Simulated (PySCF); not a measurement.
Species: C2H3F2O2S (charge -1).
Numbering: `[CH3:1][C:2]([F:3])([F:4])[S@@:5](=[O:6])[O-:7]` (hydrogens: H8, H9, H10 on C1)

Geometry (GFN2-xTB, Å), atoms numbered from 1 in this order:
```xyz
10
C2H3F2O2S angstrom
C     -0.8750   -0.6444   -0.0616
C     -0.2305    0.7097   -0.1742
F     -0.8420    1.6256    0.6605
F     -0.4211    1.2513   -1.4310
S      1.7142    0.5262    0.2462
O      1.5994   -0.0605    1.6017
O      2.0724   -0.4816   -0.7788
H     -0.3602   -1.3033   -0.7571
H     -1.9438   -0.6210   -0.2812
H     -0.7044   -0.9974    0.9530
```

The closed-shell SCF was solved with PySCF and density fitting under several settings on one GFN2-xTB geometry (grid level 2 and gas phase unless stated).

| settings | basis functions | SCF cycles | E (Eh) | HOMO (eV) | LUMO (eV) |
| --- | --- | --- | --- | --- | --- |
| PBE0/pcSseg-1 | 141 | 14 | -825.7223 | -0.77 | 5.58 |
| PBE0/pcSseg-0 | 73 | 14 | -824.1919 | -0.50 | 5.83 |
| HCTH407/pcSseg-1, grid level 4 | 141 | 18 | -826.2559 | 0.49 | 4.59 |
| PBE0/6-311+G(2d,p), IEF-PCM chloroform, energy threshold 1e-11 Eh, damping 0.1 at the start, DIIS from the seventh cycle | 215 | 27 | -826.0304 | -4.83 | 1.26 |
| HF/pcSseg-1, energy threshold 1e-11 Eh, start guess vsap | 141 | 14 | -823.4911 | -4.17 | 8.54 |
| wB97X/STO-3G, grid level 1 | 42 | 11 | -815.5905 | 3.76 | 14.44 |
| PW91/6-31G*, fitting basis def2-qzvpp-jkfit | 108 | 13 | -826.1730 | 1.07 | 5.47 |

**Question.** Estimate the row for these settings: LC-wPBE/6-31G, energy threshold 1e-08 Eh.

**Answer.** 
| settings | basis functions | SCF cycles | E (Eh) | HOMO (eV) | LUMO (eV) |
| --- | --- | --- | --- | --- | --- |
| LC-wPBE/6-31G, energy threshold 1e-08 Eh | 73 | 11 | -825.6811 | -3.32 | 8.03 |

**Question.** Over all rows, what range does the HOMO–LUMO gap span?

**Answer.** From 4.10 eV (HCTH407/pcSseg-1, grid level 4) to 12.71 eV (HF/pcSseg-1, energy threshold 1e-11 Eh, start guess vsap). The functional of the narrowest has no exact exchange, that of the widest 100 % exact exchange.

**Question.** Compare two rows with the functional PBE0: PBE0/pcSseg-0 and PBE0/pcSseg-1. Which energy is lower, and by how much?

**Answer.** PBE0/pcSseg-1 (141 functions) lies 1.5304 Eh or 960 kcal/mol below PBE0/pcSseg-0 (73 functions).

Cycle counts include a coarse-grid stage where the run had one. All basis functions are spherical, in the Pople sets too. The HOMO energy is positive at HCTH407/pcSseg-1, PW91/6-31G* and wB97X/STO-3G; such an orbital is held in place by the finite basis. The species at its GFN2-xTB geometry (one conformer only).

Cost: 8 timed runs behind this (inputs of 10 atoms) took 3.7 to 51 s of wall time each (median 14 s), on one thread of Arm Neoverse V1. For example: TDDFT wB97X/STO-3G, 3.7 s; PBE0/pcSseg-0 NMR shielding, 6.4 s; LC-wPBE/6-31G indirect spin-spin coupling, 12 s; PW91/6-31G* NMR shielding, 15 s; HCTH407/pcSseg-1 NMR shielding, 32 s; PBE0/6-311+G(2d,p) indirect spin-spin coupling, 51 s. The times give a sense of scale, and aren't a controlled comparison. The hosts were shared with other jobs, which can slow a run.
